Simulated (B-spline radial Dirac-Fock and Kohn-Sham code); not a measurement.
## What relativity does to the binding energies of U⁷⁸⁺

System: uranium as U⁷⁸⁺ in the configuration [Ne] 3s2 3p2.

Both columns are ΔSCF binding energies of the configuration average from a radial finite-basis atomic code: non-relativistic Hartree-Fock with a point nucleus, and Dirac-Fock with a finite nucleus and the Coulomb interaction alone, averaged over the two j levels with weights 2j+1.

```csv
shell,Hartree-Fock (eV),Dirac-Fock (eV),shift (eV),shift (%)
1s,108305.5,123904.7,+15599.17,+14.40
2s,24511.6,29056.8,+4545.24,+18.54
2p,23994.7,25709.6,+1714.88,+7.15
3s,10264.1,11693.9,+1429.75,+13.93
3p,10092.5,10745.3,+652.84,+6.47
```

Relativity binds 1s, 2s, 2p, 3s, 3p more strongly, among those listed most of all 2s in relative terms.

Values without a named source are computed, but for edge energies of neutral atoms, which are taken from tables.
